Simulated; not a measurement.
Reaction (redistribution): `[O]=[Nb]([F])([F])[Cl]` + `CO[SiH2]S[SiH2]O` → `[O]=[Nb]([OH])([F])[F]` + `CO[SiH2]S[SiH2]Cl`

Calculated with an electronic-structure code (gas phase, PBE0-D4/def2-TZVP geometries, no zero-point term in ΔE). CBS: MP2 limit from def2 TZ/QZ plus the TZ coupled-cluster correction, frozen cores. Functionals use def2-TZVPP. B3LYP here is the variant with VWN-RPA as its local correlation; programs differ in this. def2 core potentials past Kr. For Nb outer-core shells are correlated without core-valence functions, which leaves a few kJ/mol of doubt a bond. Each species was taken in one conformer, which may not be the lowest.

`[O]=[Nb]([F])([F])[Cl]`:

```xyz
5

O     1.257   -1.155    0.108
Nb    0.010   -0.031    0.080
F    -1.533   -0.894    0.634
F     0.469    1.343    1.236
Cl   -0.204    0.737   -2.058
```

`CO[SiH2]S[SiH2]O`:

```xyz
14

C    -0.256    1.881    0.944
O     0.477    1.223   -0.078
Si    1.464   -0.059    0.253
S     0.342   -1.742    0.908
Si   -0.819   -1.917   -0.895
O    -1.609   -0.527   -1.247
H     0.407    2.220    1.746
H    -0.745    2.749    0.501
H    -1.017    1.218    1.368
H     2.406    0.273    1.351
H     2.148   -0.329   -1.030
H    -1.829   -2.968   -0.655
H     0.107   -2.300   -1.991
H    -1.078    0.276   -1.175
```

`[O]=[Nb]([OH])([F])[F]`:

```xyz
6

O    -1.008    1.434   -0.243
Nb    0.214    0.272   -0.278
O    -0.306   -1.150    0.834
F     0.412   -0.324   -2.035
F     1.785    1.048    0.362
H    -1.097   -1.280    1.361
```

`CO[SiH2]S[SiH2]Cl`:

Z-matrix (Å, degrees):
```
C
O 1 1.411
H 1 1.092 2 108.8
H 1 1.093 2 109.8 3 119.0
H 1 1.095 2 111.9 3 -120.4
Si 2 1.630 1 126.8 3 129.6
S 6 2.148 2 112.6 1 108.0
H 6 1.484 2 109.1 1 -14.4
H 6 1.479 2 109.7 1 -137.3
Si 7 2.115 6 99.6 2 -45.0
Cl 10 2.060 7 112.2 6 -55.3
H 10 1.478 7 106.8 6 -173.9
H 10 1.478 7 112.0 6 63.9
```

```json
{"level": "PBE-D4", "ΔE (kJ/mol)": "22.9", "difference from CCSD(T)/CBS": "-4.4"}
{"level": "r2SCAN-D4", "ΔE (kJ/mol)": "28.3", "difference from CCSD(T)/CBS": "1.0"}
{"level": "PBE0-D4", "ΔE (kJ/mol)": "23.4", "difference from CCSD(T)/CBS": "-3.9"}
{"level": "B3LYP-D4", "ΔE (kJ/mol)": "24.5", "difference from CCSD(T)/CBS": "-2.8"}
{"level": "ωB97X-V", "ΔE (kJ/mol)": "21.9", "difference from CCSD(T)/CBS": "-5.4"}
{"level": "ωB97M-V", "ΔE (kJ/mol)": "24.3", "difference from CCSD(T)/CBS": "-3.0"}
{"level": "B2PLYP", "ΔE (kJ/mol)": "29.8", "difference from CCSD(T)/CBS": "2.5"}
{"level": "PBE", "ΔE (kJ/mol)": "23.9", "difference from CCSD(T)/CBS": "-3.4"}
{"level": "r2SCAN", "ΔE (kJ/mol)": "28.7", "difference from CCSD(T)/CBS": "1.4"}
{"level": "PBE0", "ΔE (kJ/mol)": "24.6", "difference from CCSD(T)/CBS": "-2.7"}
{"level": "B3LYP", "ΔE (kJ/mol)": "26.2", "difference from CCSD(T)/CBS": "-1.1"}
{"level": "HF/def2-TZVPP", "ΔE (kJ/mol)": "24.8", "difference from CCSD(T)/CBS": "-2.5"}
{"level": "MP2/def2-TZVPP", "ΔE (kJ/mol)": "34.4", "difference from CCSD(T)/CBS": "7.1"}
{"level": "SCS-MP2/def2-TZVPP", "ΔE (kJ/mol)": "31.9", "difference from CCSD(T)/CBS": "4.6"}
{"level": "CCSD/def2-TZVPP", "ΔE (kJ/mol)": "27.0", "difference from CCSD(T)/CBS": "-0.3"}
{"level": "CCSD(T)/def2-TZVPP", "ΔE (kJ/mol)": "29.7", "difference from CCSD(T)/CBS": "2.4"}
{"level": "HF/def2-QZVPP", "ΔE (kJ/mol)": "26.6", "difference from CCSD(T)/CBS": "-0.7"}
{"level": "MP2/def2-QZVPP", "ΔE (kJ/mol)": "33.6", "difference from CCSD(T)/CBS": "6.3"}
{"level": "SCS-MP2/def2-QZVPP", "ΔE (kJ/mol)": "31.3", "difference from CCSD(T)/CBS": "4.0"}
{"level": "HF/CBS(def2)", "ΔE (kJ/mol)": "26.9", "difference from CCSD(T)/CBS": "-0.4"}
{"level": "MP2/CBS(def2)", "ΔE (kJ/mol)": "32.0", "difference from CCSD(T)/CBS": "4.7"}
{"level": "CCSD/CBS(def2)", "ΔE (kJ/mol)": "24.7", "difference from CCSD(T)/CBS": "-2.6"}
{"level": "CCSD(T)/CBS", "ΔE (kJ/mol)": "27.3", "difference from CCSD(T)/CBS": "0"}
```

Largest T1 diagnostic among the species: 0.022, so the coupled-cluster value is less sure than usual.

In def2-TZVPP, CCSD(T) changes the Hartree–Fock value by +4.9 kJ/mol (the triples alone add +2.6 kJ/mol) and MP2 changes it by +9.5 kJ/mol.

CCSD(T)/CBS has its own doubt, a few kJ/mol and more with outer-core shells, so smaller differences from it don't rank the levels.

Wall-clock times of runs on species here (5 to 14 atoms): PBE0-D4/def2-TZVPP single point (4 runs), 1.9 to 10 s each on 2 to 4 threads, plus one NVIDIA H100 GPU for 2 of the runs; B3LYP-D4/def2-TZVPP single point (4 runs), 2.5 to 12 s each on 2 to 4 threads, plus one NVIDIA H100 GPU for 2 of the runs; PBE-D4/def2-TZVPP single point (4 runs), 1.7 to 10 s each on 2 to 4 threads, plus one NVIDIA H100 GPU for 2 of the runs; wB97M-V/def2-TZVPP single point (4 runs), 3.4 to 29 s each on 2 to 4 threads, plus one NVIDIA H100 GPU for 2 of the runs; CCSD(T)/def2-TZVPP single point (4 runs), 6.5 s to 4.6 min each on 2 to 4 threads, plus one NVIDIA H100 GPU for 2 of the runs; PBE0-D4/def2-TZVP vibrational analysis (2 runs), 30 s to 3.5 min each on 4 threads. They ran on AMD EPYC or AMD EPYC 7R13 (where recorded). Some hosts and some GPUs were shared with other jobs. The program was a development build.
